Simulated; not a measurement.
Values are calculated unless marked as measured or tabulated.
Exchange energies: the exact (Fock) value of the Kohn-Sham orbitals and density-functional approximations, as 100 (|E| - |E exact|)/|E exact|, negative where the magnitude is too small. Species: Ac+ [Rn] 7s2; P [Ne] 3s2 3p3; N [He] 2s2 2p3. Level of theory: non-relativistic Kohn-Sham, PBE, spin-polarised, spherical densities, point nucleus (a radial shooting solver on a logarithmic mesh with Libxc functionals). Every spin shell is full or empty, so the densities are truly spherical. Functionals are evaluated on that one density, not self-consistently.

functional            Ac+         P         N
exact (hartree)  -408.185  -22.6052  -6.57138
LDA                 -3.67     -8.08    -10.54
B88                 +0.02     0.00     +0.03
PBE                 -0.37     -0.52     -0.63
PBEsol              -1.76     -3.52     -4.36
revPBE              -0.30     -0.09     +0.22
PW91                +0.01     -0.11     -0.25
PW86                -0.46     +0.55     +0.81
OPTX                +1.97     +0.03     +0.07
SOGGA               -1.77     -3.56     -4.45
B86b                -0.04     +0.11     +0.13
APBE                +0.19     +0.63     +0.76
SCAN                0.00     +0.29     +0.16

Timing: 3 timed runs behind this took 0.08 to 0.3 s of wall time each, on one thread (processor not recorded).
